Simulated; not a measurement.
Species: At XLVIII. Configuration: [Kr] 4d2. Calculated with a radial shooting solver on a logarithmic mesh with Libxc functionals: non-relativistic Kohn-Sham, LDA (Slater exchange, Perdew-Wang correlation), spin-unpolarised, spherical densities, point nucleus; relativity is left out, which matters for an element this heavy.

Unscreened Slater integrals over Kohn-Sham orbitals (cm^-1).

F0(4d,4d): 571720
F2(4d,4d): 291750
F4(4d,4d): 199260
F0(4d,4p): 559110
F2(4d,4p): 285540
G1(4d,4p): 344170
G3(4d,4p): 223560
F0(4d,4s): 554890
G2(4d,4s): 261570
F0(4d,3d): 729150
F2(4d,3d): 221060
F4(4d,3d): 112000
G0(4d,3d): 68724
G2(4d,3d): 89056
G4(4d,3d): 70807
F0(4p,4p): 549430
F2(4p,4p): 286570
F0(4p,4s): 545530
G1(4p,4s): 366130
F0(4p,3d): 698360
F2(4p,3d): 198860
G1(4p,3d): 64102
G3(4p,3d): 64769
F0(4s,4s): 542130
F0(4s,3d): 686970
G2(4s,3d): 60452
F0(3d,3d): 1306000
F2(3d,3d): 673160
F4(3d,3d): 434910

Derived for the open shells (J is the average intra-shell exchange parameter used in DFT+U). 4d: Racah B = F2/49 - 5 F4/441 = 3695 cm^-1, C = 35 F4/441 = 15810 cm^-1, C/B = 4.28, F4/F2 = 0.683, J = (F2 + F4)/14 = 35070 cm^-1.

Cost: the run behind this took 0.1 s of wall time on one thread (processor not recorded).
